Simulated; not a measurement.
Input:
A basis named .json is the Basis Set Exchange file of that set.

Input:
```yaml
crystal:
  periodic: [false, false, false]
  atoms:
    - {symbol: P, position_ang: [1.23783151, -0.01437663, -0.01218428]}
    - {symbol: P, position_ang: [-1.23783151, 0.01437663, 0.01218428]}
    - {symbol: O, position_ang: [0.01288731, 1.10581896, 0.00446246]}
    - {symbol: O, position_ang: [-0.01288731, -1.10581896, -0.00446246]}
basis:
  gaussian:
    orbitals: cc-pV_T+d_Z.json
hamiltonian:
  xc: pbe
magnetization: {spin_polarized: false}
correlation: {method: rpa, electrons: outside_noble_gas}
```

Q: Which total energy does the run end on?

A: -832.39411 Eh (RPA@PBE/cc-pV(T+d)Z). The basis has 138 functions.
